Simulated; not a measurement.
The numbers below are computed, except where a source is named.
Problem. No XXXIV, configuration [Xe] 4f14 5d1. Code: a radial shooting solver on a logarithmic mesh with Libxc functionals. Model: Dirac Kohn-Sham, PBE, spin-unpolarised, spherical densities, point nucleus; open shells are shared between the two j in proportion to 2j + 1.

Spin-orbit splittings of the eigenvalues, e(l+1/2) - e(l-1/2), with zeta = 2 splitting/(2l+1) and mean radii in bohr:

| shell | occ. | splitting (eV) | zeta (eV) | <r> j=l-1/2 | <r> j=l+1/2 |
|---|---|---|---|---|---|
| 2p | 6 | 6501 | 4334 | 0.03802 | 0.04973 |
| 3p | 6 | 1543 | 1028 | 0.1167 | 0.1375 |
| 3d | 10 | 291.2 | 116.5 | 0.1178 | 0.1237 |
| 4p | 6 | 429.7 | 286.5 | 0.2646 | 0.3029 |
| 4d | 10 | 76.10 | 30.44 | 0.2950 | 0.3056 |
| 4f | 14 | 21.88 | 6.250 | 0.2849 | 0.2898 |
| 5p | 6 | 136.2 | 90.77 | 0.5244 | 0.5829 |
| 5d | 1 | ? | ? | 0.6016 | 0.6167 |

Estimate the 5d splitting.

Solution. 23.95 eV (zeta = 9.581 eV).

The calculation behind this needed 0.17 s of wall time on one thread (processor not recorded).
